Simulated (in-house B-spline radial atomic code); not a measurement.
BSE on G0W0@HF excitations of the uranium ion U⁶⁺

Method: BSE on G0W0@HF. Computed with an all-electron radial atomic-structure program (B-spline basis): linear response of the closed shell [Xe] 4f14 5d10 6s2 6p6 with a statically screened interaction on G0W0 levels; scalar-relativistic (spin-free one-electron X2C), finite nucleus, no spin-orbit coupling, no double excitations, S, P, D and F terms only; shells from n = 4 respond. Only terms of natural parity with L up to 3 were computed.

Spin-orbit coupling is strong here, so these LS terms don't match observed levels.

Command:
```bash
python run_td.py task.json out
```
Settings (radii: box in bohr, nucleus in fm):
```
Z                        92
electrons                86
configuration            [Xe] 4f14 5d10 6s2 6p6
hamiltonian              x2c
method                   bse
box_radius               14.35
rms_radius               5.8571
intervals                69
```

Time taken, with all properties: 3.1 s on 1 thread of AMD EPYC 9R45 96-Core Processor (Zen 5), with other jobs on the host.

The lowest states, in the order of their Tamm-Dancoff energies; the method's threshold (minus the highest G0W0 level) is 93.56 eV. Labels give the largest channel, * marks a mixed state, and oscillator strengths are full-response dipole values. Energies in eV:

```tsv
state	full response	Tamm-Dancoff	oscillator strength
6p → 5f 3D	14.518	14.566	-
6p → 5f 1D	17.825	18.164	-
6p → 6d 3P	28.885	28.935	-
6p → 6d 3F	29.458	29.552	-
6p → 6d 1F	31.36	31.40	-
6p → 6d 1P	35.91	36.83	4.73
6p → 7s 3P	37.96	37.97	-
6p → 7s 1P	38.82	38.94	2.61
6s → 5f 3F	?	?	-
6p → 7p 3S	47.43	47.45	-
6p → 7p 3D	48.35	48.36	-
6s → 5f 1F	48.56	48.61	-
6p → 7p 1D	48.77	48.78	-
6p → 7p 1S	50.33	50.49	-
6p → 6f 3D	?	?	-
6p → 6f 1D	57.79	57.81	-
```

Task: Where does 6p → 6f 3D lie?

Result: At 57.04 eV in full response, 57.05 eV in Tamm-Dancoff.

Task: Where does 6s → 5f 3F lie?

Result: At 46.79 eV in full response, 46.82 eV in Tamm-Dancoff.

Task: How large is the singlet-triplet splitting of 6p → 5f (D terms) in Tamm-Dancoff?

Result: 3.6 eV, from the unrounded values.

Task: What polarisabilities and dispersion coefficient does the method give?

Result: Dipole 4.812 bohr³, quadrupole 15.21 bohr⁵, C6 28.53 hartree·bohr⁶ for two such species.
